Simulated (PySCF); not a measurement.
Identify the unknown among the candidates.

All candidates are C8H13ClO.

- Dipole: 2.77 D [PBE0/pcSseg-1]
- NMR, other nuclei: isotropic shieldings of nuclei other than C and H, by class: -312 (1 O), 885 (1 Cl) ppm [GIAO PBE0/pcSseg-1]
- 13C NMR: chemical shifts (computed TMS as zero) by class: 218.4 (1 C), 50.3 (1 C), 48.6 (1 C), 46.4 (1 C), 40.1 (1 C), 37.7 (1 C), 33.5 (1 C), 30.1 (1 C) ppm [GIAO PBE0/pcSseg-1]
- Rotational structure: rotational constants A, B, C: 1.956, 0.655, 0.593 GHz [GFN2-xTB]
- 1H NMR: chemical shifts (computed TMS as zero) by class: 3.81 (1 H), 3.67 (1 H), 2.83 (1 H), 2.40 (1 H), 2.33 (1 H), 2.23 (1 H), 2.17 (1 H), 1.99 (1 H), 1.88 (1 H), 1.75 (1 H), 1.61 (1 H), 1.33 (1 H), 1.12 (1 H) ppm [GIAO PBE0/pcSseg-1]

The electronic properties come from PySCF, for the isolated species, density fitting. Levels stand in brackets. The structure is a single GFN2-xTB conformer in the gas phase; no vibrational or solvent corrections. NMR classes are plain means over equivalent atoms (diastereotopic ones count apart unless rotation or inversion swaps them), as if these changed places fast.

Question: Which candidate is it?
A. `C[C@@H]1C/C(=C\Cl)CCCO1`
B. `C=C[C@@](C)(CCC)C(=O)Cl`
C. `O=C1CCCC[C@H]1CCCl`
D. `CC[C@@H]1[C@@H](C(=O)Cl)C[C@@H]1C`
E. `C=C[C@@H](C(=O)Cl)[C@H](C)CC`

Answer: C. It is `O=C1CCCC[C@H]1CCCl`. Numbering: `[O:1]=[C:2]1[CH2:3][CH2:4][CH2:5][CH2:6][C@H:7]1[CH2:8][CH2:9][Cl:10]`. Its formula, C8H13ClO, gives 2 degrees of unsaturation: 1 ring and 1 π bond in the structure found. 8 carbons fall into 8 classes; from least to most shielded: ketone carbonyl carbon [C2] (218.4 ppm), sp3 C–Cl carbon [C9] (50.3 ppm), sp3 carbon next to a carbonyl [C7] (48.6 ppm), sp3 carbon next to a carbonyl [C3] (46.4 ppm), ring CH2 carbon [C6] (40.1 ppm), chain CH2 carbon [C8] (37.7 ppm), ring CH2 carbon [C4] (33.5 ppm), ring CH2 carbon [C5] (30.1 ppm). Hydrogen classes from least to most shielded: 1 H on an sp3 C–Cl carbon, C9 (3.81 ppm), 1 H on an sp3 C–Cl carbon, C9 (3.67 ppm), 1 H on an sp3 carbon next to a carbonyl, C7 (2.83 ppm), 1 H on an sp3 carbon next to a carbonyl, C3 (2.40 ppm), 1 H on an sp3 carbon next to a carbonyl, C3 (2.33 ppm), 1 H on a chain CH2 carbon, C8 (2.23 ppm), 1 H on a ring CH2 carbon, C4 (2.17 ppm), 1 H on a ring CH2 carbon, C6 (1.99 ppm), 1 H on a ring CH2 carbon, C5 (1.88 ppm), 1 H on a ring CH2 carbon, C5 (1.75 ppm), 1 H on a ring CH2 carbon, C4 (1.61 ppm), 1 H on a ring CH2 carbon, C6 (1.33 ppm); 1 more class is left out. The other shieldings belong to: -312 ppm, ketone oxygen [O1]; 885 ppm, alkyl chlorine [Cl10]. The optimised geometry has point group C1 and is an asymmetric top.

The others, at the same levels:
- `C[C@@H]1C/C(=C\Cl)CCCO1` fails: its computed 13C shifts are 151.2 (1 C), 126.1 (1 C), 82.5 (1 C), 71.1 (1 C), 42.5 (1 C), 36.6 (1 C), 31.4 (1 C), 25.5 (1 C) ppm, 1H shifts are 5.97 (1 H), 4.12 (1 H), 3.38 (1 H), 3.26 (1 H), 2.89 (1 H), 2.73 (1 H), 2.21 (1 H), 1.95 (1 H), 1.93 (1 H), 1.76 (1 H), 1.29 (3 H) ppm and rotational constant A is 1.508 GHz (against 1.956 GHz).
- `CC[C@@H]1[C@@H](C(=O)Cl)C[C@@H]1C` fails: its computed 13C shifts are 187.8 (1 C), 52.4 (1 C), 46.6 (1 C), 30.9 (1 C), 29.2 (1 C), 28.0 (1 C), 18.1 (1 C), 12.8 (1 C) ppm, 1H shifts are 2.78 (1 H), 2.77 (1 H), 2.75 (1 H), 2.27 (1 H), 1.62 (1 H), 1.42 (1 H), 1.35 (1 H), 1.08 (3 H), 0.92 (3 H) ppm and rotational constant A is 1.467 GHz (against 1.956 GHz).
- `C=C[C@@H](C(=O)Cl)[C@H](C)CC` fails: its computed 13C shifts are 182.7 (1 C), 147.7 (1 C), 127.4 (1 C), 72.6 (1 C), 42.0 (1 C), 35.2 (1 C), 23.6 (1 C), 17.3 (1 C) ppm, 1H shifts are 6.33 (1 H), 5.65 (1 H), 5.59 (1 H), 2.84 (1 H), 1.93 (1 H), 1.51 (1 H), 1.24 (1 H), 1.23 (3 H), 1.04 (3 H) ppm and rotational constant A is 1.393 GHz (against 1.956 GHz).
- `C=C[C@@](C)(CCC)C(=O)Cl` fails: its computed 13C shifts are 189.4 (1 C), 151.4 (1 C), 123.9 (1 C), 60.2 (1 C), 41.1 (1 C), 24.1 (1 C), 22.0 (1 C), 16.9 (1 C) ppm, 1H shifts are 6.03 (1 H), 5.69 (1 H), 5.69 (1 H), 2.29 (1 H), 1.44 (1 H), 1.32 (1 H), 1.22 (3 H), 1.10 (1 H), 1.10 (3 H) ppm and rotational constant A is 1.168 GHz (against 1.956 GHz).

Each candidate is one conformer, not necessarily the lowest. The conformers computed, where there is a choice (atom-mapped SMILES and torsion angles):
- `[CH3:1][CH2:2][C@@H:3]1[C@@H:4]([C:5](=[O:6])[Cl:7])[CH2:8][C@@H:9]1[CH3:10]`: C1–C2–C3–C4 -70°, C3–C4–C5–O6 -123°
- `[CH2:1]=[CH:2][C@@H:3]([C:4](=[O:5])[Cl:6])[C@H:7]([CH3:8])[CH2:9][CH3:10]`: C1–C2–C3–C4 97°, C2–C3–C4–O5 -109°, C2–C3–C7–C8 -169°, C3–C7–C9–C10 -75°
- `[CH2:1]=[CH:2][C@@:3]([CH3:4])([CH2:5][CH2:6][CH3:7])[C:8](=[O:9])[Cl:10]`: C1–C2–C3–C4 -122°, C2–C3–C5–C6 175°, C3–C5–C6–C7 -175°, C2–C3–C8–O9 115°

The conformers of `O=C1CCCC[C@H]1CCCl` and `C[C@@H]1C/C(=C\Cl)CCCO1` aren't listed.

Time and hardware: 5 timed runs behind this (PBE0/pcSseg-1 NMR shielding; inputs of 23 atoms) took 60 s to 1.7 min of wall time each (median 66 s), on one thread of Arm Neoverse V1 or Arm Neoverse V2 (where recorded). Some hosts were shared, so the times are rough.
